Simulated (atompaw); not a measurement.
Scattering properties, PAW (atompaw) potential for Au (Z = 79)

gold (Au), PAW, made with atompaw 4.2.0.5 (PBE, scalar-relativistic). Core [Kr] 4d10 4f14 5s2, reference 5p6 5d10 6s0.75 6p0 (charge +0.25). Waves: 6s (bound): rc 2.70 bohr; 6s channel at 1.85 Ry: rc 2.70 bohr; 5p (bound): rc 1.65 bohr; 6p (bound, empty): rc 1.60 bohr; 5d (bound): rc 2.70 bohr; 5d channel at -0.2 Ry: rc 2.70 bohr. Local part: bessel scheme, radius 2.10 bohr. Core correction: smooth core density matched at 1.90 bohr. Augmentation charge: sinc compensation charge, radius 2.65 bohr; PAW radius 2.70 bohr; waves and projectors: custom rrkj gramschmidtortho.

The phase is arctan(r·u′/u) with u = r·R(r), unwrapped; energies in Ry, scanned from -7 to 5 Ry. A pole is an energy at which the radial function vanishes at the test radius. The pseudo phase is shifted by a multiple of π to meet the all-electron one at the reference energy, and phase errors are pseudo minus all-electron; the curves can meet again beyond the range given. Levels narrower than the energy grid can be missing from the lists of poles.

Q: For each channel, where are the poles, and over which energies does the pseudopotential scatter like the atom?

A:

```json
{"channel": "s", "radius (bohr)": "2.71", "reference energy (Ry)": "-0.55", "poles, all-electron": "1.06", "poles, pseudo": "1.05", "unbroken range about the reference energy with phases within 0.05 rad": "below 4.0", "phase error 1 Ry above the reference energy (rad)": "-0.000"}
{"channel": "p", "radius (bohr)": "2.71", "reference energy (Ry)": "-0.16", "poles, all-electron": "-4.52, 2.64", "poles, pseudo": "-4.52, 2.65", "unbroken range about the reference energy with phases within 0.05 rad": "the whole range", "phase error 1 Ry above the reference energy (rad)": "+0.000"}
{"channel": "d", "radius (bohr)": "2.71", "reference energy (Ry)": "-0.65", "poles, all-electron": "-0.38", "poles, pseudo": "-0.38", "unbroken range about the reference energy with phases within 0.05 rad": "the whole range", "phase error 1 Ry above the reference energy (rad)": "-0.000"}
```

Phases in the s channel:

```csv
E (Ry),all-electron,pseudo
-7.00,1.421,1.420
-6.76,1.417,1.417
-6.52,1.414,1.413
-6.28,1.410,1.410
-6.04,1.406,1.406
-5.80,1.402,1.402
-5.56,1.398,1.397
-5.32,1.393,1.392
-5.08,1.387,1.387
-4.84,1.381,1.381
-4.60,1.375,1.375
-4.36,1.368,1.367
-4.12,1.360,1.359
-3.88,1.351,1.350
-3.64,1.340,1.340
-3.40,1.328,1.328
-3.16,1.315,1.314
-2.92,1.298,1.297
-2.68,1.278,1.277
-2.44,1.252,1.252
-2.20,1.220,1.220
-1.96,1.177,1.177
-1.72,1.116,1.116
-1.48,1.024,1.023
-1.24,0.869,0.868
-1.00,0.577,0.576
-0.76,0.017,0.017
-0.52,-0.651,-0.651
-0.28,-1.055,-1.055
-0.04,-1.262,-1.262
0.20,-1.380,-1.380
0.44,-1.456,-1.456
0.68,-1.510,-1.510
0.92,-1.551,-1.551
1.16,-1.585,-1.585
1.40,-1.614,-1.614
1.64,-1.640,-1.640
1.88,-1.665,-1.665
2.12,-1.690,-1.690
2.36,-1.716,-1.716
2.60,-1.744,-1.744
2.84,-1.776,-1.777
3.08,-1.814,-1.816
3.32,-1.861,-1.866
3.56,-1.923,-1.934
3.80,-2.011,-2.037
4.04,-2.144,-2.209
4.28,-2.365,-2.546
4.52,-2.750,-3.201
4.76,-3.309,-3.894
5.00,-3.798,-4.276
```

Timing: the atompaw run behind this took 21 s of wall time on one thread (processor not recorded).
